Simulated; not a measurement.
Reactions of FGe2H5O, SMILES `[OH][GeH]([F])[GeH3]`.

Isolated molecules relaxed with PBE0-D4/def2-TZVP; ΔE leaves out vibrations. CCSD(T)/CBS adds triple-zeta CCSD(T) − MP2 to the extrapolated MP2 energy (def2 sets, frozen cores). This one scheme is used for every species. DFT in def2-TZVPP. For Ge outer-core shells are correlated without core-valence functions, which leaves a few kJ/mol of doubt a bond. Scalar relativity is left out up to krypton. One conformer a species, not always the lowest.

```tsv
reaction	r2SCAN-D4 (eV)	CCSD(T)/CBS(def2) (eV)
`[OH][GeH]([F])[GeH3]` + `[OH][GeH3]` → `[OH][GeH2][GeH3]` + `[OH][GeH2][F]`	0.00	0.00
`[OH][GeH]([F])[GeH3]` + `C[SiH3]` → `C[SiH2][GeH3]` + `[OH][GeH2][F]`	0.12	0.12
`[OH][GeH]([F])[GeH3]` + `OC(F)F` → `[OH][GeH2][F]` + `O[C](F)(F)[GeH3]`	0.83	0.83
`[OH][GeH]([F])[GeH3]` + `C=C1CS1` → `[GeH3]/[CH]=C1\CS1` + `[OH][GeH2][F]`	0.37	0.32
`[OH][GeH]([F])[GeH3]` + `[CH3][Al]([Cl])[O][SiH3]` → `[OH][Ge]([F])([Cl])[GeH3]` + `[CH3][AlH][O][SiH3]`	0.85	0.88
`[OH][GeH]([F])[GeH3]` + `CBCC` → `[CH3][GeH]([F])[GeH3]` + `CBCO`	0.97	0.99
`[OH][GeH]([F])[GeH3]` + CH₃OH → `C[O][GeH]([OH])[F]` + GeH₄	-0.25	-0.25
`[OH][GeH]([F])[GeH3]` + `CB(F)[SiH3]` → `C[B](F)[GeH3]` + `[OH][GeH]([F])[SiH3]`	0.02	0.00
`[OH][GeH]([F])[GeH3]` + `FCF` → `F[CH2][GeH3]` + `[OH][GeH]([F])[F]`	-0.65	-0.71
`[OH][GeH]([F])[GeH3]` + `FC[SiH3]` → `F[CH]([SiH3])[GeH3]` + `[OH][GeH2][F]`	0.55	0.50
```

Largest T1 diagnostic: 0.013, for `CB(F)[SiH3]`.

Wall times of runs on species here (5 to 13 atoms): PBE0-D4/def2-TZVPP single point (27 runs), 0.4 to 8 s each on 2 to 4 threads; PBE0-D4/def2-TZVP vibrational analysis (23 runs), 7 s to 3.7 min each on 2 to 4 threads, plus one NVIDIA H100 GPU for one of the runs. They ran on various AMD EPYC, Arm Neoverse and Intel Xeon processors (where recorded). Some hosts and some GPUs were shared with other jobs. The program was a development build.
